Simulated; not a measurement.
Values are calculated unless marked as measured or tabulated.
Species: Og. Configuration: [Rn] 5f14 6d10 7s2 7p6 (a chosen configuration; the ground configuration is not known). Level of theory: scalar-relativistic Kohn-Sham, PBE, spin-polarised, spherical densities, point nucleus (a radial shooting solver on a logarithmic mesh with Libxc functionals).

X-ray form factor f0, the Fourier transform of the density (f0(0) = 118):

| sin(theta)/lambda (1/angstrom) | f0 (electrons) |
|---|---|
| 0.05 | 116.277 |
| 0.1 | 111.867 |
| 0.15 | 106.257 |
| 0.2 | 100.522 |
| 0.25 | 95.089 |
| 0.3 | 90.030 |
| 0.4 | 80.925 |
| 0.5 | 73.046 |
| 0.6 | 66.304 |
| 0.8 | 55.616 |
| 1 | 47.612 |
| 1.25 | 40.188 |
| 1.5 | 34.761 |
| 2 | 26.981 |

The run behind this needed 0.44 s (wall time) on one thread (processor not recorded).
